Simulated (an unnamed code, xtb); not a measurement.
System: H₄O₂, charge 1, multiplicity 2. SMILES: [OH3+].[OH]

Atoms: O1, H2, H3, H4, O5, H6. Bonds: O1-H2, O1-H3, O1-H4, O5-H6.

Optimised bond lengths (Å) and angles (degrees) at several levels: GFN2-xTB with xtb; HF/def2-TZVP with the unnamed code; PBE/def2-TZVP with the unnamed code; B3LYP-D3(BJ)/def2-TZVP with the unnamed code; PBE0/def2-TZVP with the unnamed code; wB97X-V/def2-TZVP with the unnamed code; MP2/def2-TZVP with the unnamed code.

```json
[
 {"coordinate": "O1-H2", "GFN2-xTB": "1.048", "HF/def2-TZVP": "1.004", "PBE/def2-TZVP": "1.109", "B3LYP-D3(BJ)/def2-TZVP": "1.072", "PBE0/def2-TZVP": "1.076", "wB97X-V/def2-TZVP": "1.066", "MP2/def2-TZVP": "1.061"},
 {"coordinate": "O1-H3", "GFN2-xTB": "0.977", "HF/def2-TZVP": "0.957", "PBE/def2-TZVP": "0.982", "B3LYP-D3(BJ)/def2-TZVP": "0.975", "PBE0/def2-TZVP": "0.971", "wB97X-V/def2-TZVP": "0.974", "MP2/def2-TZVP": "0.975"},
 {"coordinate": "O1-H4", "GFN2-xTB": "0.977", "HF/def2-TZVP": "0.956", "PBE/def2-TZVP": "0.981", "B3LYP-D3(BJ)/def2-TZVP": "0.974", "PBE0/def2-TZVP": "0.971", "wB97X-V/def2-TZVP": "0.973", "MP2/def2-TZVP": "0.975"},
 {"coordinate": "O5-H6", "GFN2-xTB": "0.971", "HF/def2-TZVP": "0.959", "PBE/def2-TZVP": "0.995", "B3LYP-D3(BJ)/def2-TZVP": "0.985", "PBE0/def2-TZVP": "0.982", "wB97X-V/def2-TZVP": "0.983", "MP2/def2-TZVP": "0.980"},
 {"coordinate": "H2-O1-H3", "GFN2-xTB": "111.3", "HF/def2-TZVP": "114.7", "PBE/def2-TZVP": "114.2", "B3LYP-D3(BJ)/def2-TZVP": "114.8", "PBE0/def2-TZVP": "114.5", "wB97X-V/def2-TZVP": "114.3", "MP2/def2-TZVP": "113.7"},
 {"coordinate": "H2-O1-H4", "GFN2-xTB": "111.3", "HF/def2-TZVP": "115.7", "PBE/def2-TZVP": "116.0", "B3LYP-D3(BJ)/def2-TZVP": "116.2", "PBE0/def2-TZVP": "116.0", "wB97X-V/def2-TZVP": "115.7", "MP2/def2-TZVP": "115.0"},
 {"coordinate": "H3-O1-H4", "GFN2-xTB": "110.5", "HF/def2-TZVP": "113.0", "PBE/def2-TZVP": "110.4", "B3LYP-D3(BJ)/def2-TZVP": "111.6", "PBE0/def2-TZVP": "111.1", "wB97X-V/def2-TZVP": "111.3", "MP2/def2-TZVP": "110.7"}
]
```
